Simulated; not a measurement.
Program: an electronic-structure code.

The input (input.yaml):

```yaml
crystal:
  periodic: [false, false, false]
  atoms:
    - { symbol: Ta, position_ang: [-0.123609, 0.099947, 0.104203] }
    - { symbol: F, position_ang: [1.705854, 0.576564, 0.29279] }
    - { symbol: Cl, position_ang: [-0.266212, 0.277527, 2.438636] }
    - { symbol: Cl, position_ang: [0.42469, -0.55067, -2.083591] }
    - { symbol: Cl, position_ang: [-1.194154, 2.040178, -0.417236] }
    - { symbol: Cl, position_ang: [-1.825812, -1.499157, 0.135838] }
    - { symbol: Br, position_ang: [1.470196, -2.556447, 0.828251] }
    - { symbol: H, position_ang: [2.714647, -1.832742, 0.868609] }
basis:
  gaussian: { orbitals: def2-SVP }
hamiltonian:
  xc: pbe
neb:
  order_check: false
  images: 7
  f_tol: 0.05
  max_iterations: 3
  final_atoms:
    - { symbol: Ta, position_ang: [-0.19030476, -0.44074172, 0.18931939] }
    - { symbol: F, position_ang: [2.06171715, 0.33614581, 0.38661784] }
    - { symbol: Cl, position_ang: [-0.28276229, 0.01885348, 2.48649288] }
    - { symbol: Cl, position_ang: [0.40078538, -0.81132654, -2.04898592] }
    - { symbol: Cl, position_ang: [-0.51991871, 1.80606981, -0.27170719] }
    - { symbol: Cl, position_ang: [-2.27002866, -1.34624236, 0.04164429] }
    - { symbol: Br, position_ang: [1.2819986, -2.47311418, 0.78317636] }
    - { symbol: H, position_ang: [2.42411329, -0.53444431, 0.60094234] }
  initial_path:
    images:
      - { positions_ang: [[-0.123609, 0.099947, 0.104203], [1.705854, 0.576564, 0.29279], [-0.266212, 0.277527, 2.438636], [0.42469, -0.55067, -2.083591], [-1.194154, 2.040178, -0.417236], [-1.825812, -1.499157, 0.135838], [1.470196, -2.556447, 0.828251], [2.714647, -1.832742, 0.868609]] }
      - { positions_ang: [[-0.08724045, 0.074352, 0.07051201], [1.85418176, 0.41975268, 0.23692421], [-0.22076459, 0.2297444, 2.43786496], [0.3505557, -0.43581816, -2.18686168], [-1.1863927, 2.07034312, -0.35281542], [-1.6844179, -1.65272663, 0.0994335], [1.31089985, -2.50131921, 1.01661372], [2.56877833, -1.6491282, 0.84582871]] }
      - { positions_ang: [[-0.0508719, 0.048757, 0.03682102], [2.00250952, 0.26294136, 0.18105842], [-0.17531719, 0.1819618, 2.43709391], [0.2764214, -0.32096631, -2.29013237], [-1.17863139, 2.10050824, -0.28839484], [-1.54302381, -1.80629626, 0.06302899], [1.15160371, -2.44619143, 1.20497643], [2.42290966, -1.46551439, 0.82304841]] }
      - { positions_ang: [[-0.01450334, 0.02316199, 0.00313004], [2.15083728, 0.10613004, 0.12519263], [-0.12986978, 0.1341792, 2.43632287], [0.20228709, -0.20611447, -2.39340305], [-1.17087009, 2.13067336, -0.22397425], [-1.40162971, -1.95986589, 0.02662449], [0.99230756, -2.39106364, 1.39333915], [2.27704099, -1.28190059, 0.80026812]] }
      - { positions_ang: [[0.02186521, -0.00243301, -0.03056095], [2.29916504, -0.05068128, 0.06932685], [-0.08442238, 0.08639661, 2.43555183], [0.12815279, -0.09126262, -2.49667373], [-1.16310879, 2.16083847, -0.15955367], [-1.26023562, -2.11343553, -0.00978001], [0.83301142, -2.33593586, 1.58170186], [2.13117232, -1.09828678, 0.77748783]] }
      - { positions_ang: [[-0.03117728, -0.11201019, 0.02440913], [2.23980307, 0.04602549, 0.1486496], [-0.13400736, 0.06951083, 2.44828709], [0.19631094, -0.2712786, -2.38475178], [-1.00231127, 2.07214631, -0.18759205], [-1.51268388, -1.92163723, 0.00307606], [0.94525821, -2.37023044, 1.38207049], [2.20440756, -0.95732616, 0.73335146]] }
      - { positions_ang: [[-0.08421978, -0.22158737, 0.07937922], [2.1804411, 0.14273226, 0.22797234], [-0.18359233, 0.05262504, 2.46102235], [0.26446909, -0.45129458, -2.27282982], [-0.84151375, 1.98345414, -0.21563043], [-1.76513214, -1.72983894, 0.01593214], [1.05750501, -2.40452502, 1.18243911], [2.2776428, -0.81636554, 0.68921509]] }
      - { positions_ang: [[-0.13726227, -0.33116454, 0.1343493], [2.12107912, 0.23943904, 0.30729509], [-0.23317731, 0.03573926, 2.47375762], [0.33262723, -0.63131056, -2.16090787], [-0.68071623, 1.89476198, -0.24366881], [-2.0175804, -1.53804065, 0.02878821], [1.1697518, -2.4388196, 0.98280774], [2.35087804, -0.67540493, 0.64507871]] }
      - { positions_ang: [[-0.19030476, -0.44074172, 0.18931939], [2.06171715, 0.33614581, 0.38661784], [-0.28276229, 0.01885348, 2.48649288], [0.40078538, -0.81132654, -2.04898592], [-0.51991871, 1.80606981, -0.27170719], [-2.27002866, -1.34624236, 0.04164429], [1.2819986, -2.47311418, 0.78317636], [2.42411329, -0.53444431, 0.60094234]] }
  n_images: 5
```

Launched with:

```bash
$ dft run input.yaml --threads 4 --pin off --max-ram 5120MiB --backend cpu --events-out ev --progress --plain --runs-dir out
```

Problem. Does this input run?

Solution. The input was rejected before any iteration.

```
Error: YAML parse error: error: line 41 column 3: unknown field `n_images`, expected one of images, spring, climbing, order_check, relax_end_points, f_tol, exx_force_gate, max_iterations, max_displacement, density_extrapolation, optimiser, initial_path, freeze_fraction, magnetization_jump, magnetization_bend, levels_near_fermi, parallel_images, constraints, final_atoms
  --> <input>:41:3
   |
39 |       - { positions_ang: [[-0.13726227, -0.33116454, 0.1343493], [2…
40 |       - { positions_ang: [[-0.19030476, -0.44074172, 0.18931939], […
41 |   n_images: 5
   |   ^ unknown field `n_images`, expected one of images, spring, climbing, order_check, relax_end_points, f_tol, exx_force_gate, max_iterations, max_displacement, density_extrapolation, optimiser, initial_path, freeze_fraction, magnetization_jump, magnetization_bend, levels_near_fermi, parallel_images, constraints, final_atoms
```

Cost: a run of the PBE/def2-SVP path search behind this (8 atoms in its input) lasted 0.04 s of wall time on 4 threads of Intel Xeon Platinum 8175M (Skylake/Cascade Lake). The host was shared, and the program was a development build.
